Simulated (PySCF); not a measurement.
## Pu(85+): ionisation energy

Pu(85+) [He] 2s2 2p5 (2P) → Pu(86+) [He] 2s2 2p4 (3P), as a difference of total energies. Computed with PySCF 2.14 in an uncontracted even-tempered set (18 s from 73 bohr⁻², ratio 2.2; 13 p from 95 bohr⁻², ratio 2.2; 5 d from 360 bohr⁻², ratio 2.4; 5 f from 540 bohr⁻², ratio 2.4; 4 g from 820 bohr⁻², ratio 2.4), with the spin-free X2C one-electron Hamiltonian (Gaussian nucleus). Correlated levels: nothing frozen; virtual orbitals above 40 to 60 times the deepest correlated orbital energy dropped. The calculations carry no spin-orbit coupling.

```
                 method  ionisation energy (eV)
                    UHF                 28199.2
                    LDA                 28189.3
                    PBE                 28197.4
                   PBE0                 28198.3
                 r2SCAN                 28205.8
                r2SCANh                 28205.3
                r2SCAN0                 28204.6
    MP2 (all electrons)                 28201.2
SCS-MP2 (all electrons)                 28201.2
```

Spin-orbit coupling is strong in these open shells (close to jj coupling). The scalar numbers leave it out and a first-order estimate fails, so it can dominate the gap to the real levels.

For this ion Breit and QED terms and the two-electron picture change, all absent here, outweigh the differences among the correlated methods.

For comparison: 26920 ± 220 eV (theoretical estimate listed by NIST; NIST Atomic Spectra Database, ionization energies).
